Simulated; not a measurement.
The same ligand exchange along the group Mg, Zn, Cd.

Computed with an electronic-structure code on PBE0-D4/def2-TZVP structures; ΔE is electronic, products minus reactants. CBS: MP2 limit from def2 TZ/QZ plus the TZ coupled-cluster correction, frozen cores. DFT in def2-TZVPP. Elements past krypton have def2 core potentials. For Cd, Mg outer-core shells are correlated without core-valence functions, which leaves a few kJ/mol of doubt a bond. Scalar relativity is left out up to krypton. Each species was taken in one conformer, which may not be the lowest.

```json
{"reaction": "`[SiH3][O][Mg][O][SiH3]` + `OB(O)F` → `OB(F)O[SiH3]` + `[OH][Mg][O][SiH3]`", "CCSD(T)/CBS(def2) (kcal/mol)": "8.7"}
{"reaction": "`[SiH3][O][Zn][O][SiH3]` + `OB(O)F` → `OB(F)O[SiH3]` + `[OH][Zn][O][SiH3]`", "CCSD(T)/CBS(def2) (kcal/mol)": "4.4"}
{"reaction": "`[SiH3][O][Cd][O][SiH3]` + `OB(O)F` → `OB(F)O[SiH3]` + `[OH][Cd][O][SiH3]`", "CCSD(T)/CBS(def2) (kcal/mol)": "?"}
```

Fill in the missing values. (Estimate.)

The calculation gave: `[SiH3][O][Cd][O][SiH3]` + `OB(O)F` → `OB(F)O[SiH3]` + `[OH][Cd][O][SiH3]`: +3.9 kcal/mol.

Largest T1 diagnostic: 0.016, for `[OH][Zn][O][SiH3]`.

Wall times of runs on species here: CCSD(T)/def2-TZVPP single point (6 runs), 8 s to 4.7 min each. They ran on 2 to 4 threads of various AMD EPYC and Arm Neoverse processors (where recorded), plus one NVIDIA H100 GPU for one of the runs. Some shared hosts and GPUs; development build.
